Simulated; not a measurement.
Kinetic energies: the exact non-interacting value of the Kohn-Sham orbitals and orbital-free approximations, as 100 (|E| - |E exact|)/|E exact|, negative where the magnitude is too small. Species: Rf4+ [Rn] 5f14; Hg [Hg]; Si3+ [Ne] 3s1; C3+ [He] 2s1; Sr+ [Kr] 5s1. Method: non-relativistic Kohn-Sham, exchange-only LDA, spin-polarised, spherical densities, point nucleus; computed with a radial shooting solver on a logarithmic mesh with Libxc functionals. Every spin shell is full or empty, so the densities are truly spherical. Functionals are evaluated on that one density, not self-consistently.

functional,Rf4+,Hg,Si3+,C3+,Sr+
exact (hartree),34316.3,18395.9,285.174,34.2011,3125.82
Thomas-Fermi,-4.23,-4.62,-7.56,-9.96,-5.77
von Weizsacker,-67.62,-64.62,-36.25,-5.52,-54.52
TF + vW,+28.15,+30.76,+56.19,+84.52,+39.71
TF + vW/9,-0.63,-0.69,-0.48,+0.54,-0.71
LC94,+0.04,+0.01,+0.17,+0.35,+0.05
revAPBEK,+0.17,+0.17,+0.69,+1.13,+0.33
Thakkar,-0.84,-0.79,+0.01,+0.56,-0.49
Pearson,-0.76,-0.84,-1.72,-3.96,-1.03
LKT,+14.42,+15.89,+32.63,+55.83,+21.30
PG1,+11.21,+12.38,+26.60,+48.50,+16.81
DePristo-Kress,-0.20,-0.21,+0.09,-0.11,-0.07

Cost: 5 timed runs behind this took 0.07 to 0.35 s of wall time each (median 0.19 s), on one thread (processor not recorded).
